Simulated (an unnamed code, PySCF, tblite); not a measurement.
Breaking a bond: AsH, singlet (an excited spin state: the ground state is a triplet).

- RMP2/3-21G = restricted MP2 (frozen core)/3-21G (PySCF)
- GFN2-xTB, 300 K electronic temperature (tblite)
- RKS-M06-2X/6-31G* = restricted M06-2X/6-31G*, spherical d (PySCF 2.14.0)
- FCI = full CI/cc-pVTZ, cores with 3d frozen (unnamed code)

Energies relative to the lowest point of each curve between 1.25 and 1.80 Å, where full CI is lowest, in kJ/mol; the last columns give the difference from FCI:

| R / Å | RMP2/3-21G | GFN2-xTB | RKS-M06-2X/6-31G* | FCI | RMP2/3-21G − FCI | GFN2-xTB − FCI | RKS-M06-2X/6-31G* − FCI |
|---|---|---|---|---|---|---|---|
| 1.09 | 351.1 | 379.1 | 364.9 | 354.6 | -3.4 | 24.5 | 10.3 |
| 1.17 | 205.1 | 188.5 | 211.2 | 203.9 | 1.2 | -15.4 | 7.3 |
| 1.25 | 110.3 | 85.8 | 111.3 | 106.7 | 3.6 | -20.9 | 4.6 |
| 1.31 | 63.6 | 42.9 | 62.2 | 59.4 | 4.2 | -16.5 | 2.8 |
| 1.36 | 36.7 | 21.3 | 34.3 | 32.6 | 4.2 | -11.2 | 1.7 |
| 1.44 | 11.0 | 4.0 | 8.4 | 7.9 | 3.1 | -3.9 | 0.5 |
| 1.46 | 7.2 | 2.1 | 4.9 | 4.5 | 2.7 | -2.5 | 0.3 |
| 1.51 | 1.4 | 0.0 | 0.0 | 0.0 | 1.4 | 0.0 | 0.0 |
| 1.56 | 0.0 | 1.2 | 0.0 | 0.1 | -0.1 | 1.0 | -0.1 |
| 1.61 | 2.1 | 4.7 | 3.9 | 3.9 | -1.8 | 0.8 | 0.0 |
| 1.71 | 14.2 | 16.6 | 20.2 | 19.5 | -5.3 | -2.9 | 0.6 |
| 1.80 | 31.2 | 31.2 | 41.3 | 39.5 | -8.3 | -8.3 | 1.8 |
| 1.89 | 52.1 | 48.1 | 66.1 | 62.6 | -10.5 | -14.5 | 3.5 |
| 2.01 | 83.6 | 73.1 | 102.3 | 95.5 | -11.9 | -22.4 | 6.8 |
| 2.18 | 131.2 | 111.8 | 155.2 | 141.5 | -10.3 | -29.6 | 13.7 |
| 2.40 | 192.3 | 162.9 | 221.4 | 194.1 | -1.9 | -31.3 | 27.3 |
| 2.64 | 252.4 | 213.9 | 287.1 | 238.7 | 13.7 | -24.8 | 48.3 |
| 2.98 | 320.2 | 272.5 | 365.8 | 278.8 | 41.4 | -6.2 | 87.0 |
| 3.31 | 364.0 | 313.5 | 426.6 | 298.3 | 65.6 | 15.2 | 128.3 |
| 3.76 | 389.4 | — | 488.4 | 308.9 | 80.4 | — | 179.5 |
| 4.36 | 372.0 | — | 540.9 | 312.7 | 59.3 | — | 228.2 |

RMP2/3-21G is furthest from FCI at 3.76 (80.4 kJ/mol, above); its mean absolute difference over the points is 15.9 kJ/mol.

GFN2-xTB is furthest from FCI at 2.40 (-31.3 kJ/mol, below); its mean absolute difference over the points up to 3.31 Å is 13.3 kJ/mol. This mean can't be set against the other two, which include 3.76 and 4.36 Å, where those levels are far from FCI.

RKS-M06-2X/6-31G* is furthest from FCI at 4.36 (228.2 kJ/mol, above); its mean absolute difference over the points is 35.8 kJ/mol.

Dashes: no converged value, or the column stops at the first point that the program doubted or that broke a chosen test of continuity, which isn't proof of a fault.

The scan ran from 1.09 to 5.09 Å; beyond the distances shown full CI changes its symmetry label. The restricted form behind RMP2/3-21G, RKS-M06-2X/6-31G* keeps the bonding electrons paired and can't separate into open-shell fragments. Also computed but left out beside FCI, since their determinant holds another spin at the minimum (<S²> over 0.7 above the pure value): UHF, UMP2, UCCSD, UCCSD(T), UKS-B3LYP, UKS-CAM-B3LYP, UKS-PBE, UKS-B3LYP/6-31G*, UMP2/3-21G, UKS-M06-2X/6-31G*, UHF/STO-3G.
